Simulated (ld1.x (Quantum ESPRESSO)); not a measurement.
**Configuration tests for Ra (Z = 88) (TM)**

```
Element                 : radium
Generator               : ld1.x (Quantum ESPRESSO) 7.5
Type                    : norm-conserving Troullier–Martins (Kleinman–Bylander form)
Functional              : LDA (PZ)
Relativity              : scalar-relativistic
Frozen core             : [Xe] 4f14 5d10
Valence charge          : 10
Reference configuration : 6s2 6p6 6d1 7s1 7p0
Partial waves           : 6s (bound): rc 1.75 bohr; 6p (bound): rc 3.15 bohr; 6d (bound): rc 4.20 bohr
Local potential         : all-electron potential smoothed inside 2.20 bohr (lloc = -1)
Core correction         : a·sin(br)/r model core inside 1.60 bohr
```

Occupied shells without a wave of their own: 7s. They enter only through the test configuration that unscreens the potential, and ld1.x also counts them in the model core charge.

Energies are relative to the spin-unpolarised reference configuration 6s2 6p6 6d1 7s1 7p0; without spin polarisation the order of configurations can differ from experiment. Spin-polarised rows fill each open shell by Hund’s rule, majority spin first.

ld1.x takes every shell without a wave as core, so the model core holds the 7s electrons as well and exchange and correlation see them twice. This cancels in the reference configuration, but the file is broken for other ones, and its errors say nothing about a proper core correction.

| valence configuration | charge | ΔE all-electron (eV) | error AE − PS (meV) |
| --- | --- | --- | --- |
| 6s2 6p6 6d0 7s2 7p0 | 0 | -2.009 | +29 |
| 6s2 6p6 6d0 7s1 7p0 | +1 | 3.637 | -55 |
| 6s2 6p6 6d0 7s0 7p0 | +2 | 13.993 | -423 |
| 6s2 6p6 6d0.5 7s1.5 7p0 | 0 | -1.010 | +15 |
| 6s2 6p6 6d1 7s0 7p0 | +1 | 5.316 | -146 |
| 6s2 6p6 6d0 7s0 7p1 | +1 | 6.822 | +4.9 |
| 6s1 6p6 6d0 7s2 7p0 | +1 | 38.206 | +136 |
| 6s2 6p6 6d1 7s1 7p0 (spin-polarised) | 0 | -0.345 | -66 |
| 6s2 6p6 6d0 7s1 7p0 (spin-polarised) | +1 | 3.500 | -89 |

Levels in the configuration 6s2 6p6 6d0 7s1 7p0:

```csv
level,all-electron (eV),pseudo (eV)
6s,-40.929,-40.954
6p,-22.375,-22.413
7s,-7.960,-8.142
```

Timing: the calculation behind this took 4.2 s of wall time on one thread (processor not recorded).
